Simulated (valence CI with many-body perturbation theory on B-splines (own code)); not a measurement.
The numbers below are computed, except where a source is named.
Cm LXV: magnetic and hyperfine properties of the levels

Level of theory: relativistic CI+MBPT: four valence electrons over a frozen Dirac-Fock core [Ar] 3d10, radial functions for each j: 11 s, 11 p, 10 d, 8 f, 5 g, 2 h, with the one-electron correlation potential Σ1, the two-electron term Σ2, the three-electron term Σ3, Breit, model QED; selected CI, second order for the rest, scaled by the run's own slope (own B-spline code, finite nucleus).

No measured spectrum was set against this ion. As an estimate, large intervals hold to a few tenths of a per cent, small ones and those within an open d or f shell to about a per cent. Among the levels kept, up to 560 cm⁻¹ of a level comes from second order outside the variational space, and about a tenth of that is noise between levels of different J, which matters for small intervals.

A/g_I is the dipole constant over the nuclear g factor μ/I (μ in nuclear magnetons, uniformly magnetised nucleus), B/Q the quadrupole constant per barn. Both hold the static response of the core; the bare values leave it out. Large factors of s and p1/2 electrons are usually good to 5 to 10 %; those of open d and f shells near neutrality can be off by tens of per cent, and small factors of p3/2, d and f electrons come from cancelling terms and can be off by a factor of two or in sign, in half-filled shells by more. B is blank for J = 1/2, where it vanishes, and for nearly pure S terms. Energies count from the lowest level. Levels with J = 0 are left out.

Levels are named by their leading jj configuration (3d3/2^4 stands for four electrons in 3d with j = 3/2), which in mixed levels can hold well under half, so a name can repeat and another be missing. Letters in brackets count levels of one name in rising energy.

```
                         Level  E (eV)      g  A/g_I (MHz)  A/g_I bare  B/Q (MHz/b)  B/Q bare
        (4s^2 4p1/2 4p3/2) J=1   387.5  1.492      -434000     -425000       181000    177000
        (4s^2 4p1/2 4p3/2) J=2   393.5  1.161       764000      743000       344000    336000
        (4s 4p1/2^2 4p3/2) J=2   546.9  1.513      1870000     1820000       348000    340000
        (4s 4p1/2^2 4p3/2) J=1   567.6  1.110     -1500000    -1460000       202000    197000
        (4s^2 4p1/2 4d3/2) J=2   620.3  0.754       705000      690000        75300     74600
        (4s^2 4p1/2 4d3/2) J=1   648.5  0.843      -587000     -569000        37000     36600
        (4s^2 4p1/2 4d5/2) J=2   713.8  1.284      -362000     -352000        50000     49300
        (4s^2 4p1/2 4d5/2) J=3   715.4  1.105       455000      445000        54200     53500
        (4s 4p1/2^2 4d3/2) J=1   781.6  0.462     -1650000    -1610000        33200     32900
            (4s^2 4p3/2^2) J=2   785.6  1.303       291000      282000        21500     21100
        (4s 4p1/2^2 4d3/2) J=2   787.6  1.132      1670000     1630000        60700     60200
        (4s 4p1/2^2 4d5/2) J=3   871.1  1.336      1180000     1150000        55500     54700
        (4s 4p1/2^2 4d5/2) J=2   882.9  1.035     -1110000    -1080000        43100     42700
    (4s 4p1/2 4p3/2^2) J=2 [a]   927.4  1.552      1160000     1130000        58200     56900
        (4s 4p1/2 4p3/2^2) J=3   940.8  1.320      1690000     1640000         7720      7650
    (4s 4p1/2 4p3/2^2) J=1 [a]   960.6  1.301      1850000     1800000      -253000   -247000
    (4s 4p1/2 4p3/2^2) J=2 [b]   962.1  1.083        -7820       -8690       -29200    -28700
        (4s^2 4p1/2 4f5/2) J=3   963.2  0.816       437000      428000        20600     18500
    (4s 4p1/2 4p3/2^2) J=1 [b]   964.4  1.338       742000      721000       198000    194000
        (4s^2 4p1/2 4f5/2) J=2   972.5  0.877      -409000     -396000         9620      8160
        (4s^2 4p1/2 4f7/2) J=3   993.4  1.195      -289000     -281000        11200      8420
        (4s^2 4p1/2 4f7/2) J=4   993.8  1.077       329000      322000         9480      6440
        (4s^2 4p3/2 4d3/2) J=2  1031.6  1.051        81900       80100       -11200    -10900
        (4s^2 4p3/2 4d3/2) J=3  1033.7  1.077       140000      137000       410000    401000
        (4s^2 4p3/2 4d3/2) J=1  1034.5  1.094       151000      148000      -170000   -167000
        (4s^2 4p3/2 4d5/2) J=4  1095.5  1.241        82400       80600       435000    426000
        (4s^2 4p3/2 4d5/2) J=2  1103.6  1.224        55700       55500      -238000   -232000
         (4p1/2^2 4p3/2^2) J=2  1120.2  1.305       211000      204000        23000     22500
        (4s^2 4p3/2 4d5/2) J=3  1120.2  1.208       102000      100000       -21200    -20200
        (4s^2 4p3/2 4d5/2) J=1  1125.4  1.070       -38300      -33400        56800     55700
        (4s 4p1/2^2 4f5/2) J=2  1125.7  0.642     -1150000    -1120000         3490      2090
        (4s 4p1/2^2 4f5/2) J=3  1127.8  1.060      1140000     1110000         7510      5760
        (4s 4p1/2^2 4f7/2) J=4  1152.5  1.252       886000      865000        -54.2     -2930
(4s 4p1/2 4p3/2 4d3/2) J=1 [a]  1155.7  1.118       663000      646000      -168000   -164000
```

Cost: the run behind this took 86 s of wall time on one thread of AMD EPYC 9R45 (Zen 5). The host was shared with other jobs, which can slow a run.
